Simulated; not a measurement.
CH5BrOSi (`OC([SiH3])Br`). Charge 0, multiplicity 1.

Cartesian coordinates in Å:
```
O 0.7990 1.4520 -0.0705
C 0.5965 0.1492 0.3134
Si -0.8940 -0.5920 -0.5984
Br 0.1705 0.0054 2.2669
H 1.6014 1.7939 0.3387
H 1.4956 -0.4674 0.2387
H -2.0985 0.2019 -0.2656
H -1.0411 -2.0007 -0.1623
H -0.6293 -0.5422 -2.0609
```

**Question.** What are the harmonic wavenumbers in cm⁻¹ at PBE0-D4/def2-TZVP (finite differences of forces, unscaled)? (Estimate.)

**Answer.** The program gave: 141, 165, 267, 298, 423, 486, 626, 672, 746, 910, 933, 942, 1095, 1163, 1250, 1404, 2226, 2254, 2267, 3079, 3814.

**Question.** Is this a minimum?

**Answer.** Yes, all 21 modes are real.

**Question.** Give the ideal-gas thermochemistry at 298.15 K and 1 bar (rigid rotor, harmonic oscillator; point group C1, symmetry number 1).

**Answer.** Zero-point energy 150.5 kJ/mol; H(298) − E = 169.0 kJ/mol; entropy 332.8 J/(mol·K), of which translation 170.6, rotation 114.3, vibration 47.9; G(298) − E = 69.8 kJ/mol.

**Question.** And at 400, 500, 600, 800 and 1000 K?

**Answer.** 
| T (K) | H − E (kJ/mol) | S (J/mol/K) | G − E (kJ/mol) |
| --- | --- | --- | --- |
| 400 | 179.6 | 363.3 | 34.3 |
| 500 | 191.6 | 390.0 | -3.4 |
| 600 | 204.9 | 414.2 | -43.6 |
| 800 | 234.3 | 456.4 | -130.8 |
| 1000 | 266.6 | 492.4 | -225.8 |

Wall times of runs on this molecule (9 atoms): PBE0-D4/def2-TZVP relaxation, 29 s; PBE0-D4/def2-TZVP vibrational analysis, 2.1 min. They ran on 4 threads of Arm Neoverse V1. The hosts were shared, and the program was a development build.
